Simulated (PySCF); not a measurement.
**Substituent chemical shifts**

Parent skeleton `[Cl:1][CH:2]1[CH:3]=[CH:4][SiH2:5]1`; one hydrogen on atom 3 is replaced by X. Hydrogens on one atom are averaged.

- geometry from GFN2-xTB
- σ from GIAO-PBE0/pcSseg-1
- code: PySCF 2.14.0 with density-fitted response routines
- in vacuum, averaged over atoms made equivalent by symmetry, fast rotation or ring inversion, no relativistic terms, one conformer

Shifts are taken against calculated references (same method and geometry level): 35Cl against HCl; 13C, 29Si, 1H vs TMS.

Known members:
```csv
X,Cl1,C2,C3,C4,Si5,H(C2),H(C4),H(Si5)
tBu,134.9,52.2,189.1,133.5,-36.8,4.49,6.02,4.92
CH2CN,118.7,52.2,168.1,143.6,-31.9,4.64,6.30,4.98
OC2H5,136.9,51.1,173.9,104.1,-52.0,4.54,4.65,4.69
C2H5,113.5,50.4,183.1,135.2,-32.8,4.41,5.93,4.94
CHCl2,116.5,50.2,170.4,144.0,-35.9,4.53,6.85,4.91
```

Four more derivatives gave (δ, ppm):
| compound | Cl1 | C2 | C3 | C4 | Si5 | H(C2) | H(C4) | H(Si5) |
| --- | --- | --- | --- | --- | --- | --- | --- | --- |
| 1 | 111.2 | 50.0 | 180.8 | 138.3 | -33.4 | 4.30 | 6.02 | 4.95 |
| 2 | 141.3 | 47.1 | 169.6 | 162.5 | -30.7 | 4.62 | 7.32 | 5.03 |
| 3 | 112.4 | 50.1 | 184.3 | 130.6 | -35.4 | 4.26 | 5.86 | 4.91 |
| 4 | 130.3 | 50.3 | 161.2 | 129.5 | -31.0 | 4.60 | 6.32 | 5.07 |

Question: Their substituents are 2-furyl, CHO, cBu, nPr. Which is which?

Answer: 1: X = nPr (CCCC1=C[SiH2][C@H]1Cl); 2: X = CHO (O=CC1=C[SiH2][C@H]1Cl); 3: X = cBu (Cl[C@@H]1[SiH2]C=C1C1CCC1); 4: X = 2-furyl (Cl[C@H]1[SiH2]C=C1c1ccco1).

Run times: 9 timed runs behind this (PBE0/pcSseg-1 NMR shielding; inputs of 12 to 22 atoms) needed 17 to 68 s of wall time each (median 45 s), on one thread of various Arm Neoverse and Intel Xeon processors. The hosts were shared with other jobs.
